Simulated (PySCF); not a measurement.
C₅H₇Cl (SMILES ClC=C1CCC1), singlet, geometry from GFN2-xTB.

Input for PySCF:
```python
from pyscf import gto, scf, dft

mol = gto.Mole()
mol.atom = '''
    Cl    2.03427048   -0.80645081    0.48417219
    C     0.95118919    0.53954578    0.39704487
    C    -0.29288983    0.40654282   -0.01563853
    C    -1.11840419   -0.75434905   -0.48917616
    C    -2.30448040    0.20989599   -0.67949185
    C    -1.42800929    1.37829539   -0.18866746
    H     1.39000185    1.47412330    0.70786908
    H    -0.74801429   -1.22205310   -1.40050628
    H    -1.26577947   -1.53119763    0.25998681
    H    -3.16061894   -0.00325212   -0.04444722
    H    -2.64178690    0.30652940   -1.70836176
    H    -1.24128369    2.15768589   -0.92599606
    H    -1.75954962    1.84824238    0.73610295
'''
mol.basis = 'pcseg-0'
mol.verbose = 4
mol.max_memory = 1800
mol.build()

mf = dft.RKS(mol)
mf.xc = 'pbe0'
mf = mf.density_fit(auxbasis='def2-universal-jkfit')
mf.kernel()
```

### Question
Estimate the dipole moment that PySCF with DF-PBE0/pcseg-0 returns for this input.

### Answer
2.28 D

### Question
Predict the number of basis functions from DF-PBE0/pcseg-0.

### Answer
72

### Question
Estimate the Mulliken (on the basis functions themselves) charges in atom order that DF-PBE0/pcseg-0 returns for this input.

### Answer
Cl1 0.01, C2 -0.37, C3 -0.09, C4 -0.45, C5 -0.50, C6 -0.45, H7 0.27, H8 0.27, H9 0.27, H10 0.25, H11 0.25, H12 0.27, H13 0.27

### Question
What is the computed HOMO-LUMO gap (DF-PBE0/pcseg-0)?

### Answer
7.07 eV

### Question
Roughly what does it cost on one core?

### Answer
about 10 core-seconds (a rough figure).
